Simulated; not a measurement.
Geometry optimisation, UKS B3LYP-D4/def2-mTZVP.

Input:

```yaml
crystal:
  periodic: [false, false, false]
  atoms:
    - { symbol: C, position_ang: [-0.64315, 1.309, -0.27467] }
    - { symbol: Si, position_ang: [-0.07857, -0.26184, 0.26936] }
    - { symbol: C, position_ang: [1.07624, -1.628, 0.10674] }
    - { symbol: S, position_ang: [1.30687, -3.0491, 0.81546] }
    - { symbol: H, position_ang: [-1.19382, 0.03468, 1.1307] }
    - { symbol: H, position_ang: [-1.48989, 1.80061, 0.17458] }
magnetization:
  spin_polarized: true
basis:
  gaussian: { orbitals: def2-mTZVP }
hamiltonian:
  xc: b3lyp
  dispersion: d4
relax:
  f_tol: 0.02
  max_steps: 50
```

Launched with:

```bash
$ dft run input.yaml --threads 2 --pin off --max-ram 3072MiB --backend cpu --events-out ev --progress --plain --runs-dir out
```

Task: Where does it end, and by what steps?

Result: The run converged. After 18 steps the energy has fallen by 1.650 eV; H6 moved furthest, 1.70 Å.

```json
{"step": "0", "energy less start (eV)": "0.0000", "largest force component (eV/Å)": "1.590", "accepted": "yes"}
{"step": "1", "energy less start (eV)": "-0.5351", "largest force component (eV/Å)": "1.024", "accepted": "yes"}
{"step": "2", "energy less start (eV)": "-0.8843", "largest force component (eV/Å)": "0.582", "accepted": "yes"}
{"step": "3", "energy less start (eV)": "-1.1130", "largest force component (eV/Å)": "0.665", "accepted": "yes"}
{"step": "4", "energy less start (eV)": "-1.2545", "largest force component (eV/Å)": "0.510", "accepted": "yes"}
{"step": "5", "energy less start (eV)": "-1.3323", "largest force component (eV/Å)": "0.361", "accepted": "yes"}
{"step": "6", "energy less start (eV)": "-1.3711", "largest force component (eV/Å)": "0.311", "accepted": "yes"}
{"step": "7", "energy less start (eV)": "-1.4124", "largest force component (eV/Å)": "0.246", "accepted": "yes"}
{"step": "8", "energy less start (eV)": "-1.4345", "largest force component (eV/Å)": "0.197", "accepted": "yes"}
{"step": "9", "energy less start (eV)": "-1.4422", "largest force component (eV/Å)": "1.442", "accepted": "yes"}
{"step": "10", "energy less start (eV)": "-1.4879", "largest force component (eV/Å)": "0.434", "accepted": "yes"}
{"step": "11", "energy less start (eV)": "-1.5503", "largest force component (eV/Å)": "0.510", "accepted": "yes"}
{"step": "12", "energy less start (eV)": "-1.5863", "largest force component (eV/Å)": "0.595", "accepted": "yes"}
{"step": "13", "energy less start (eV)": "-1.5809", "largest force component (eV/Å)": "1.501", "accepted": "no"}
{"step": "14", "energy less start (eV)": "-1.6266", "largest force component (eV/Å)": "0.300", "accepted": "yes"}
{"step": "15", "energy less start (eV)": "-1.6379", "largest force component (eV/Å)": "0.344", "accepted": "yes"}
{"step": "16", "energy less start (eV)": "-1.6462", "largest force component (eV/Å)": "0.228", "accepted": "yes"}
{"step": "17", "energy less start (eV)": "-1.6497", "largest force component (eV/Å)": "0.057", "accepted": "yes"}
{"step": "18", "energy less start (eV)": "-1.6501", "largest force component (eV/Å)": "0.013", "accepted": "yes"}
```

```xyz
6
Properties=species:S:1:pos:R:3
C -0.739 1.125 -0.064
Si -0.738 -0.270 0.896
C 0.536 -1.462 0.491
S 1.751 -2.144 -0.209
H -1.647 -0.594 1.996
H -0.186 1.550 -0.888
```

The run took 51 s on 2 threads of Intel(R) Xeon(R) Platinum 8488C (Sapphire Rapids) (shared host), peak memory 0.29 GiB.
